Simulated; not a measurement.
Reaction (cleavage of the Si–Al bond): `O=[CH][Al]([OH])[SiH3]` + `CCBO` → `CCBO[SiH3]` + `O=[CH][AlH][OH]`

Calculated with an electronic-structure code (gas phase, PBE0-D4/def2-TZVP geometries, no zero-point term in ΔE). CCSD(T)/CBS is the MP2 limit (def2-TZVPP, def2-QZVPP) plus CCSD(T) − MP2 in def2-TZVPP, frozen cores. DFT in def2-TZVPP. One conformer a species, not always the lowest.

```csv
level,ΔE (eV)
revPBE-D4,-0.56
r2SCANh,-0.74
CAM-B3LYP,-0.87
LC-ωPBE,-0.71
```

Problem. What does CCSD(T)/CBS give? (Best estimate.)

Solution. The program gave: -0.80 eV. The listed levels differ from it by 0.24, 0.06, -0.07, 0.09 eV.

Largest T1 diagnostic among the species: 0.016.

At CCSD(T), def2-SVP lies +0.14 eV from the extrapolated value and def2-TZVPP +0.02 eV. In def2-TZVPP, CCSD(T) changes the Hartree–Fock value by +0.30 eV (the triples alone add +0.04 eV) and MP2 changes it by +0.21 eV. Leaving LDA and LC-ωPBE aside and taking each functional with its dispersion term where it has one, the values, not all of them listed here, spread over 0.39 eV, from BHLYP-D4 to PBE-D4.

CCSD(T)/CBS has its own doubt, a few kJ/mol and more with outer-core shells, so smaller differences from it don't rank the levels.

Wall-clock times of runs on species here (7 to 14 atoms): revPBE-D4/def2-TZVPP single point (4 runs), 1.6 to 4.5 s each; PBE0-D4/def2-TZVP vibrational analysis (4 runs), 73 s to 4 min each. They ran on 2 to 4 threads of Arm Neoverse V1 (where recorded). Some hosts were shared, and the program was a development build.
